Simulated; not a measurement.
Pulling on the Ge1–H3 bond in GeH3I (SMILES [GeH3][I]) (multiplicity 1 held, fragments rigid). Energies count from the point at 1.533 Å.
Geometry at that point (charge 0, multiplicity 1):
```xyz
5

Ge    -1.513    -0.028     0.000
I      1.026     0.019     0.000
H     -1.952    -1.267    -0.790
H     -1.974    -0.106     1.460
H     -1.999     1.262    -0.671
```

R- and RO- levels are restricted; in cc, def2 and unpolarised 6-31G sets they are followed outwards from rest. Active spaces are followed from a long bond inwards. Curves can end on different states.

Correlated levels freeze the cores. Filled d and f shells under p-block atoms count as core.

Codes used: unnamed code (Gaussian basis) for Hartree–Fock, density functionals and correlated methods.  In def2 rows elements past Kr take small-core potentials, without spin–orbit coupling.

R-PBE/def2-TZVPP gives 452.8 kJ/mol for the energy at R = 4.906 Å.

Q: How do the other levels lie against it? Give each less PBE: R-r2SCAN/def2-TZVPP, R-wB97X-V/def2-TZVPP, R-MP2/def2-TZVPP, R-CCSD(T)/def2-TZVPP, SC-NEVPT2 on CASSCF(2,2)/def2-TZVPP, FIC-MRCISD+Q on CASSCF(2,2)/def2-TZVPP.

A: R-r2SCAN/def2-TZVPP 39.4; R-wB97X-V/def2-TZVPP 184.7; R-MP2/def2-TZVPP 22.6; R-CCSD(T)/def2-TZVPP -135.7; SC-NEVPT2 on CASSCF(2,2)/def2-TZVPP -107.0; FIC-MRCISD+Q on CASSCF(2,2)/def2-TZVPP -92.5 kJ/mol. 3 of 6 lie above PBE; the widest gap is to R-wB97X-V/def2-TZVPP. R-CCSD(T) falls below both multireference levels here: restricted coupled cluster breaks down on a bond stretched this far, where its curve tends to turn over, so its value is a failure of the method and not the bond's true energy.

Doubts at one or more of the structures used: a restricted determinant that unrestricted orbitals would lower (R-PBE/def2-TZVPP, R-r2SCAN/def2-TZVPP, R-wB97X-V/def2-TZVPP, R-MP2/def2-TZVPP, R-CCSD(T)/def2-TZVPP); other coupled-cluster roots lie near (R-CCSD(T)/def2-TZVPP); T1 above 0.05 (R-CCSD(T)/def2-TZVPP).

The program is a code for electronic structure.
